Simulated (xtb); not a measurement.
H₃Ga, charge +1, doublet, at a GFN2-xTB geometry (such geometries of metal compounds can be far from the true shape) (a state made from the parent by changing its charge; the spin is typed, not shown lowest). The shape is held planar and threefold-symmetric, so the hole is shared evenly between two degenerate orbitals (1.5 electrons in each); the Jahn–Teller distortion expected of such a state is left out.

xtb was given this input:
```
$ xtb mol.xyz --gfn 1 --chrg 1 --uhf 1 --etemp 3000 --json

# file mol.xyz
4

Ga     0.00000000     0.00000000     0.00000000
H      0.70473237    -0.45461564     1.43946828
H     -0.32010954     1.60719813    -0.29972668
H     -0.38462283    -1.15258249    -1.13974160
```

Q: What are the computed Mulliken partial charges in atom order (GFN1-xTB (xtb))?

A: Ga1 0.70, H2 0.10, H3 0.10, H4 0.10

Q: Predict the total energy (a free energy at this electronic temperature) from GFN1-xTB.

A: -2.364999 Ha
